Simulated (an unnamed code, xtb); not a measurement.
**C3H8OSi2: 4 structures ranked**

4 gas-phase structures of C3H8OSi2, from a drawn sample of its isomers (lower ones may exist). Each was relaxed with GFN2-xTB:

A. `C[Si@@H]1C=C[SiH2]O1`, a singlet
B. `[SiH3][C@@H]1C=CO[SiH2]1`, a singlet
C. `[SiH3]C1=C[SiH2]OC1`, a singlet
D. `O[Si@@H]1C=CC[SiH2]1`, a singlet

Problem. Make a reasoned guess at their ranking by r2SCAN-D4/def2-SVP single-point energy.

Solution. Calculated order at r2SCAN-D4/def2-SVP: A (0.000), D (1.389), B (1.856), C (1.981) eV.

Energies above the lowest of each column, in eV; the last columns are at B3LYP/def2-SVP geometries and were run for some of them only (a dash: not run or not comparable):

```csv
structure,GFN2-xTB,HF/STO-3G,r2SCAN-D4/def2-SVP,B3LYP/def2-SVP,CCSD(T)/def2-SVP + ΔMP2/def2-TZVPP
A,0.000,0.000,0.000,0.000,0.000
D,1.491,1.224,1.389,1.471,1.619
B,0.833,1.045,1.856,1.871,2.182
C,0.915,1.200,1.981,–,–
```

Every level run on A puts it lowest or level with the lowest. Flexible structures stand in one conformer each, not always the lowest. Frequencies (GFN2-xTB) were run for A, B, D alone. The ΔMP2 step shifts differences by up to 0.314 eV, which makes them less sure. ΔMP2 is the change of the MP2 energy from the smaller to the larger basis.

Over these structures GFN2-xTB departs from r2SCAN-D4/def2-SVP by 0.548 eV on average once a common shift is removed. The r2SCAN-D4/def2-SVP energy: about 1.9 s on a shared host (unnamed code).

Hardware used for the timed runs behind this: 4 threads of Arm Neoverse V1. The machines were shared with other jobs. The unnamed code was a development build.
